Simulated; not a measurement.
Reaction (formal exchange of groups at the Nb–N bond): `[CH3][Nb](=[NH])([NH2])[NH2]` + CH₄ → `[CH3][Nb]([CH3])(=[NH])[NH2]` + NH₃

Gas-phase electronic energies from the program, PBE0-D4/def2-TZVP geometries. CCSD(T)/CBS adds triple-zeta CCSD(T) − MP2 to the extrapolated MP2 energy (def2 sets, frozen cores). This one scheme is used for every species. DFT in def2-TZVPP. def2 core potentials past Kr. For Nb outer-core shells are correlated without core-valence functions, which leaves a few kJ/mol of doubt a bond. One conformer a species, not always the lowest.

`[CH3][Nb](=[NH])([NH2])[NH2]`:

```xyz
13

C     0.087   -1.349   -1.273
Nb   -0.166    0.258    0.172
N    -1.797    0.843   -0.046
N    -0.003   -0.532    1.983
N     1.104    1.703   -0.310
H     1.098   -1.769   -1.195
H    -0.629   -2.157   -1.097
H    -0.052   -0.988   -2.296
H    -2.745    1.144   -0.211
H     0.876   -0.815    2.397
H    -0.737   -0.616    2.669
H     0.865    2.621   -0.652
H     2.100    1.658   -0.139
```

CH₄:

Cartesian coordinates in Å:
```
C 0.000 0.000 0.000
H -0.928 0.565 0.080
H 0.514 0.007 0.961
H 0.638 0.456 -0.757
H -0.224 -1.028 -0.285
```

`[CH3][Nb]([CH3])(=[NH])[NH2]`:

```xyz
14

C     0.964    1.119    1.364
Nb   -0.262    0.145   -0.137
C     0.850   -1.429   -1.130
N    -0.655    1.342   -1.341
N    -1.964   -0.507    0.609
H     0.520    2.026    1.782
H     1.922    1.400    0.908
H     1.173    0.426    2.190
H     1.815   -1.024   -1.460
H     0.349   -1.843   -2.008
H     1.050   -2.251   -0.429
H    -0.864    2.036   -2.042
H    -2.900   -0.225    0.363
H    -1.997   -1.215    1.333
```

NH₃:

Z-matrix (Å, degrees):
```
N
H 1 1.013
H 1 1.013 2 107.1
H 1 1.013 2 107.1 3 -114.5
```

```json
{"level": "PBE-D4", "ΔE (kJ/mol)": "110.8"}
{"level": "r2SCAN0", "ΔE (kJ/mol)": "111.6"}
{"level": "CAM-B3LYP", "ΔE (kJ/mol)": "117.4"}
{"level": "LC-ωPBE", "ΔE (kJ/mol)": "112.6"}
{"level": "HF/def2-SVP", "ΔE (kJ/mol)": "126.3"}
{"level": "HF/def2-TZVPP", "ΔE (kJ/mol)": "115.7"}
{"level": "SCS-MP2/def2-QZVPP", "ΔE (kJ/mol)": "112.3"}
{"level": "CCSD/CBS(def2)", "ΔE (kJ/mol)": "109.8"}
```

What does CCSD(T)/CBS give? (Best estimate.)

The calculation gave: +110.5 kJ/mol. The listed levels differ from it by 0.3, 1.1, 6.9, 2.1, 15.8, 5.2, 1.8, -0.7 kJ/mol.

Largest T1 diagnostic among the species: 0.020, so the coupled-cluster value is less sure than usual.

At CCSD(T), def2-SVP lies +16.8 kJ/mol from the extrapolated value and def2-TZVPP +0.6 kJ/mol. Leaving LDA and LC-ωPBE aside and taking each functional with its dispersion term where it has one, the values, not all of them listed here, spread over 8.2 kJ/mol, from HSE06-D4 to CAM-B3LYP-D4. LDA lies +3.2 kJ/mol from PBE without D4. In def2-TZVPP, CCSD(T) changes the Hartree–Fock value by −4.6 kJ/mol (the triples alone add +0.7 kJ/mol) and MP2 changes it by −3.7 kJ/mol.

CCSD(T)/CBS has its own doubt, a few kJ/mol and more with outer-core shells, so smaller differences from it don't rank the levels.

Wall times of runs on species here (4 to 14 atoms): PBE0-D4/def2-TZVPP single point (4 runs), 0.25 to 7.5 s each on 2 to 4 threads; CAM-B3LYP-D4/def2-TZVPP single point (4 runs), 0.35 to 8 s each on 2 to 4 threads; B3LYP-D4/def2-TZVPP single point (4 runs), 0.4 to 11 s each on 2 to 4 threads; CCSD(T)/def2-SVP single point (4 runs), 0.2 to 25 s each on 2 to 4 threads; MP2/def2-QZVPP single point (2 runs), 34 to 40 s each on 4 threads; CCSD(T)/def2-TZVPP single point (4 runs), 0.55 s to 21 min each on 2 to 4 threads. They ran on various AMD EPYC, Arm Neoverse and Intel Xeon processors (where recorded). Some hosts were shared, so the times are rough. The program was a development build.
